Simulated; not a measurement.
H2AlO, SMILES `[OH][AlH-]` (charge -1, multiplicity 3).

Cartesian coordinates (Å):
```xyz
4

O     -0.9784    -0.1428     0.4118
Al     0.6120     0.6159     0.1621
H     -1.5038    -0.1117    -0.3875
H      1.8702    -0.3614    -0.1864
```
Charge -1, spin multiplicity 3.

Question: Give the CASSCF energy and the corrected energy for frozen-core SC-NEVPT2@CASSCF(2e,2o)/aug-cc-pVTZ // PBE0-D3(BJ)/def2-TZVPD.

Answer: 
```json
{
 "CASSCF energy": "-317.9889 Ha",
 "corrected_energy": "-318.3140 Ha"
}
```
